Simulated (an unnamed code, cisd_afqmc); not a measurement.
System: H3S, charge 0, doublet.
wB97X-D3(BJ)/def2-SVP geometry:
```xyz
4

S      0.0557     0.2020    -0.0820
H      0.1111    -0.9724     0.7049
H      0.0492    -2.0305     1.3224
H     -1.0517    -0.2294    -0.7159
```
Charge 0, spin multiplicity 2.

Total energies in cc-pV(T+d)Z, 9 correlated electrons, 5 frozen orbitals. UHF or UKS for unpaired electrons; spin-orbit terms are left out. Correlated methods leave the cores frozen. No relativity. The Monte Carlo rows (phaseless AFQMC, CISD trial, step 0.005/hartree) carry one-sigma bars that omit the constraint's bias. Outlying blocks are dropped, and bars are widened where a walk drifts. Over all cases where full CI ran beside it in this data, AFQMC minus full CI had a median of +0.1 mEh and passed +0.4 mEh in a tenth of the cases.

```
method         program         energy (Eh)  minus AFQMC/CISD (mEh)
----------  ----------  ------------------  ----------------------
HF             unnamed          -399.19767             234.4 ± 0.1
MP2            unnamed          -399.39538              36.7 ± 0.1
CCSD           unnamed          -399.42230               9.8 ± 0.1
CCSD(T)        unnamed          -399.43111               1.0 ± 0.1
AFQMC/CISD  cisd_afqmc  -399.4321 ± 0.0001                     0.0
```

The unnamed code is a program for electronic structure.
